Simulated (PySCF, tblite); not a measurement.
Isomers of C5H13AsGe. Computed with GFN2-xTB (tblite): harmonic, unscaled wavenumbers at the GFN2-xTB geometry, gas phase. Against measured fundamentals such values can be off by several per cent, at times by over 20. Modes of hydrogen on arsenic and germanium can be 10 to 20 % off. One conformer each.

Electronic energies: PBE0-D3(BJ)/def2-SVP at its own geometries (PySCF, gas phase).

```tsv
SMILES	electronic energy, lowest = 0 (kJ/mol)
C[AsH][GeH2][CH]1CCC1	2.3
C=CC[AsH][GeH2][CH2]C	0.4
C=C[CH2][GeH2][AsH]CC	0.0
C=[CH][GeH2][AsH]C(C)C	7.6
```

Problem. How do GFN2-xTB zero-point energies change the relative energies?

Solution. 
| SMILES | ZPE (kJ/mol) | of it from modes above 1550 cm⁻¹ | electronic (kJ/mol) | with ZPE, lowest = 0 (kJ/mol) | lowest mode (cm⁻¹) | rings |
| --- | --- | --- | --- | --- | --- | --- |
| C=C[CH2][GeH2][AsH]CC | 404.8 | 222.6 | 0.0 | 0.0 | 6 | 0 |
| C=CC[AsH][GeH2][CH2]C | 405.8 | 223.0 | 0.4 | 1.5 | 31 | 0 |
| C[AsH][GeH2][CH]1CCC1 | 412.2 | 210.7 | 2.3 | 9.6 | 11i | 1 |
| C=[CH][GeH2][AsH]C(C)C | 405.6 | 221.8 | 7.6 | 8.5 | 32 | 0 |

The zero-point energies span 7.4 kJ/mol, from `C=C[CH2][GeH2][AsH]CC` to `C[AsH][GeH2][CH]1CCC1`. Slightly imaginary modes are left out of the zero-point energy: `C[AsH][GeH2][CH]1CCC1` 10.7i cm⁻¹. The lowest isomer stays, but the order above it changes.

Problem. And how do the electronic energies of GFN2-xTB itself compare?

Solution. `C=C[CH2][GeH2][AsH]CC` 50.0; `C=CC[AsH][GeH2][CH2]C` 51.3; `C[AsH][GeH2][CH]1CCC1` 0.0; `C=[CH][GeH2][AsH]C(C)C` 58.9 kJ/mol, lowest = 0. Against the energies above, taken from the same isomer `C=C[CH2][GeH2][AsH]CC`, the largest difference is 52.3 kJ/mol. The two levels were optimised apart and needn't hold the same conformer.

Wall-clock times with 20 atoms in the input: PBE0-D3(BJ)/def2-SVP geometry optimisation in PySCF (4 runs), 3.9 to 6.5 min each. They ran on one thread of various Arm Neoverse and Intel Xeon processors. Each time covers all that its run computed. The hosts were shared with other jobs.
